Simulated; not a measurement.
Reactions of `F[SiH2]C(F)Cl`.

Program: an electronic-structure code. Geometries: PBE0-D4/def2-TZVP. ΔE: electronic, gas phase. CCSD(T)/CBS is the MP2 limit (def2-TZVPP, def2-QZVPP) plus CCSD(T) − MP2 in def2-TZVPP, frozen cores. This one scheme is used for every species. Functionals use def2-TZVPP. For Ge, Se outer-core shells are correlated without core-valence functions, which leaves a few kJ/mol of doubt a bond. Scalar relativity is left out up to krypton. One conformer a species, not always the lowest. Close contacts that the SMILES don't draw, and that count in the energies: Cl···B 2.39 Å in `CBC(F)Cl`.

```csv
reaction,CCSD(T)/CBS(def2) (kJ/mol)
`F[SiH2]C(F)Cl` → `[CH]F` + `F[SiH2]Cl`,218
`F[SiH2]C(F)Cl` + `[OH][GeH3]` → `F[SiH2][O][GeH3]` + `FCCl`,?
`F[SiH2]C(F)Cl` + H₂ → `FC[SiH2]F` + HCl,-77
`F[SiH2]C(F)Cl` + `B[SeH]` → `B[Se][SiH2]F` + `FCCl`,?
`F[SiH2]C(F)Cl` → `FCCl` + `F[SiH]`,182
`F[SiH2]C(F)Cl` → `FC[SiH](F)Cl`,-166
`F[SiH2]C(F)Cl` + H₂O → `O[SiH2]C(F)Cl` + H–F,34
`F[SiH2]C(F)Cl` + `CO[SiH2]N` → `CO[SiH2]N[SiH2]F` + `FCCl`,-99
`F[SiH2]C(F)Cl` + H₂ → `FC([SiH3])Cl` + H–F,108
`F[SiH2]C(F)Cl` + `BC` → `CBC(F)Cl` + `F[SiH3]`,?
```

(1) Fill in the missing values. (Estimate.)

Largest T1 diagnostic: 0.018, for `[CH]F`.

Answers

(1) The calculation gave: `F[SiH2]C(F)Cl` + `[OH][GeH3]` → `F[SiH2][O][GeH3]` + `FCCl`: -152.9 kJ/mol; `F[SiH2]C(F)Cl` + `B[SeH]` → `B[Se][SiH2]F` + `FCCl`: -80.9 kJ/mol; `F[SiH2]C(F)Cl` + `BC` → `CBC(F)Cl` + `F[SiH3]`: -35.7 kJ/mol.

Wall times of runs on species here (2 to 14 atoms): PBE0-D4/def2-TZVPP single point (22 runs), 0.05 to 3.4 s each on 2 to 4 threads, plus one NVIDIA H100 GPU for one of the runs; MP2/def2-QZVPP single point (9 runs), 4 to 18 s each on 2 to 4 threads, plus one NVIDIA H100 GPU for one of the runs. They ran on various AMD EPYC, Arm Neoverse and Intel Xeon processors (where recorded). Some hosts and some GPUs were shared, and the program was a development build.
